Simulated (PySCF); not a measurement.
Compound: C₈H₁₃ClO.
Bonds: C1–C2, C2–C3, C3–C4, C4–O5 (double), C4–Cl6, C3–C7, C7–C8, C8–C9, C9–C10, C3–C10. Hydrogens: H11, H12, H13 on C1; H14, H15 on C2; H16, H17 on C7; H18, H19 on C8; H20, H21 on C9; H22, H23 on C10.

Definitions: NICS(0) = −σiso at the ring centroid; NICS(1) = −σiso and NICS(1)zz = −σzz at ±1 Å along the ring normal z. Level: GIAO PBE0/pcSseg-1 (PySCF, non-relativistic, gas phase) on the GFN2-xTB geometry, one conformer.

Ring bond lengths (Å), with Mayer bond orders in brackets: C3–C7 1.554 (0.96), C7–C8 1.527 (1.04), C8–C9 1.524 (1.03), C9–C10 1.527 (1.04), C10–C3 1.545 (0.98).

What do the NICS probes read (ppm)?

```json
{"ring": "C3–C7–C8–C9–C10", "type": "5-membered carbocycle; formal bonds all single", "NICS(0)": "-5.9", "NICS(1), two faces": "-4.1 / -4.0", "NICS(1)zz, two faces": "-2.2 / -2.8", "rms pucker (Å)": "0.19", "centre to ring atoms, mean (Å)": "1.28"}
```

What can be read from them?

- C3–C7–C8–C9–C10: mean NICS(1)zz -2.5 ppm, near zero. C3, C7, C8, C9, C10 have four or more neighbours; no verdict on aromaticity is drawn.

List the ring angles and the Hirshfeld charges of the ring atoms.

- C3–C7–C8–C9–C10: C3 105.3° (+0.014 e), C7 105.2° (-0.072 e), C8 103.0° (-0.068 e), C9 102.9° (-0.069 e), C10 105.5° (-0.073 e); sum 521.8° against 540° for a flat convex ring.

What are the shieldings of the ring atoms and their hydrogens in the same run (means over atoms taken as equivalent)?

| atoms | environment | σ isotropic (ppm) | principal values of the symmetric part, first atom (ppm) |
| --- | --- | --- | --- |
| C3 | sp3 carbon next to a carbonyl | 122.3 | 93.5, 121.1, 152.4 |
| C7 (×2) | ring CH2 carbon | 146.4 | 108.2, 152.5, 166.8 |
| C8 (×2) | ring CH2 carbon | 156.2 | 132.9, 165.5, 172.2 |
| H16 (×2) | methylene hydrogen | 29.34 | 23.9, 30.8, 34.4 |
| H17 (×2) | methylene hydrogen | 30.24 | 25.5, 29.6, 34.6 |
| H18 (×2) | methylene hydrogen | 30.08 | 24.9, 26.9, 38.0 |
| H19 (×2) | methylene hydrogen | 30.10 | 26.0, 27.9, 36.9 |

The PBE0/pcSseg-1 NMR shielding run behind this (23 atoms in its input) took 2.6 min of wall time on one thread (processor not recorded).
